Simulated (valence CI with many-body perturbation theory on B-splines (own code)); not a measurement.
## Which ion has this spectrum?

A relativistic CI+MBPT calculation for an atom or ion with 73 electrons gives these levels (eV):

```tsv
J	Parity	E	g
5/2	even	0.000	1.24
5/2	even	34.992	1.33
7/2	even	38.674	1.18
3/2	even	39.200	1.12
11/2	even	39.628	1.10
9/2	even	41.073	1.13
5/2	even	42.208	1.12
7/2	even	43.501	1.06
1/2	even	43.558	1.72
3/2	even	49.355	0.81
5/2	even	73.254	1.35
7/2	even	76.243	1.21
11/2	even	76.860	1.10
9/2	even	77.250	1.15
```

The energies are calculated, and their last digits are not significant.

Task: Which is it?
A. Nh40+
B. Cn39+
C. Mc42+
D. Rg38+

Result: B. Cn39+, ground level (5d3/2^4 5d5/2) J=5/2.

Cost: the calculation behind this took 9 min (wall time) on one thread of Intel Xeon at 2.3 GHz. The host was shared with other jobs.
